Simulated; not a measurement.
Gas-phase electronic energies from the program, PBE0-D4/def2-TZVP geometries. CBS: MP2 limit from def2 TZ/QZ plus the TZ coupled-cluster correction, frozen cores. Functionals use def2-TZVPP. For Ge outer-core shells are correlated without core-valence functions, which leaves a few kJ/mol of doubt a bond. Scalar relativity is left out up to krypton. One conformer a species, not always the lowest.

`[F][GeH]` + `N=CCO` → `[GeH2]` + `N=C(F)CO`  (formal exchange of groups at a Ge–F bond)

CCSD(T)/CBS gives +1.58 eV.

Question: Another level gave +1.52 eV. Which?
A. HF/def2-TZVPP
B. BLYP-D4/def2-TZVPP
C. PBE0-D4/def2-TZVPP
D. revPBE-D4/def2-TZVPP

Answer: D. revPBE-D4 1.52, PBE0-D4 1.47, HF/def2-TZVPP 1.42, BLYP-D4 1.60 eV.

Question: What do rigid-rotor, harmonic-oscillator terms from PBE0-D4/def2-TZVP frequencies (298.15 K, 1 bar) make of the CCSD(T)/CBS value? (An estimate is asked.)

Answer: Computed: ΔZPE = -0.11 eV, ΔH = +1.49 eV, ΔS = -8 J/(mol·K), ΔG = +1.52 eV.

Largest T1 diagnostic among the species: 0.014.

Leaving LDA and LC-ωPBE aside and taking each functional with its dispersion term where it has one, the values, not all of them listed here, spread over 0.13 eV, from r2SCAN0-D4 to BLYP-D4. LDA lies −0.09 eV from PBE without D4. From PBE to PBE0 (25 % exact exchange), in def2-TZVPP and without D4, ΔE moves by −0.05 eV. In def2-TZVPP, CCSD(T) changes the Hartree–Fock value by +0.09 eV (the triples alone add +0.02 eV) and MP2 changes it by +0.19 eV.

CCSD(T)/CBS has its own doubt, a few kJ/mol and more with outer-core shells, so smaller differences from it don't rank the levels.

Wall times of runs on species here (3 to 9 atoms): BLYP-D4/def2-TZVPP single point (4 runs), 0.45 to 2.6 s each; PBE-D4/def2-TZVPP single point (4 runs), 0.6 to 3 s each; r2SCAN0-D4/def2-TZVPP single point (4 runs), 1.1 to 5.5 s each; PBE0-D4/def2-TZVP vibrational analysis (4 runs), 3 s to 2.3 min each. They ran on 2 threads of Arm Neoverse V1 (where recorded). Some hosts were shared, so the times are rough. The program was a development build.
